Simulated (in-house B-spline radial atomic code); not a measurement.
Ionisation energies along the 43-electron series, configuration 1s2 2s2 2p6 3s2 3p6 3d10 4s2 4p6 4d3/2(4) 4d5/2(3), as differences of self-consistent energies. Dirac energy differences include first-order Breit, QED and recoil terms. NIST's values go from ground level to ground level; the uncertainty of those that are theory runs from under 0.1 % in few-electron ions to several per cent in heavy many-electron ones. Computed with a B-spline radial code for spherical atoms: Dirac-Hartree-Fock, jj configuration that fills j = l - 1/2 first, finite nuclei.

A number in brackets counts the electrons of a j subshell.

| ion | configuration after | ionisation energy (eV) | IE/(q+1)² (eV) | -ε less Coulomb ΔSCF (eV) | Breit and QED recoil part (eV) | tabulated value (eV) | computed minus tabulated (eV) |
| --- | --- | --- | --- | --- | --- | --- | --- |
| Fr44+ | [Kr] 4d3/2(4) 4d5/2(2) | 2315.4 | 1.1434 | 1.3693 | -1.1865 | 2317 | -1.6 |
| Ra45+ | [Kr] 4d3/2(4) 4d5/2(2) | 2407.3 | 1.1376 | 1.3711 | -1.263 | 2409 | -1.7 |
| Ac46+ | [Kr] 4d3/2(4) 4d5/2(2) | 2500.9 | 1.1321 | 1.3729 | -1.3424 | 2503 | -2.1 |
| Th47+ | [Kr] 4d3/2(4) 4d5/2(2) | 2596.2 | 1.1268 | 1.3746 | -1.425 | 2598 | -1.8 |
| Pa48+ | [Kr] 4d3/2(4) 4d5/2(2) | 2693.2 | 1.1217 | 1.3762 | -1.5107 | 2696 | -2.8 |
| U49+ | [Kr] 4d3/2(4) 4d5/2(2) | ? | ? | ? | ? | ? | ? |
| Np50+ | [Kr] 4d3/2(4) 4d5/2(2) | ? | ? | ? | ? | ? | ? |
| Pu51+ | [Kr] 4d3/2(4) 4d5/2(2) | 2994.8 | 1.1076 | 1.3808 | -1.7871 | 2997 | -2.2 |

Question: Fill in the row of U49+.

Answer: ionisation energy (eV): 2792.0; IE/(q+1)² (eV): 1.1168; -ε less Coulomb ΔSCF (eV): 1.3778; Breit and QED recoil part (eV): -1.5996; tabulated value (eV): 2794; computed minus tabulated (eV): -2.0.

Question: Fill in the row of Np50+.

Answer: ionisation energy (eV): 2892.6; IE/(q+1)² (eV): 1.1121; -ε less Coulomb ΔSCF (eV): 1.3793; Breit and QED recoil part (eV): -1.6917; tabulated value (eV): 2894; computed minus tabulated (eV): -1.4.

Cost: 16 timed runs behind this needed 0.37 to 0.96 s of wall time each (median 0.56 s), on one thread (processor not recorded).
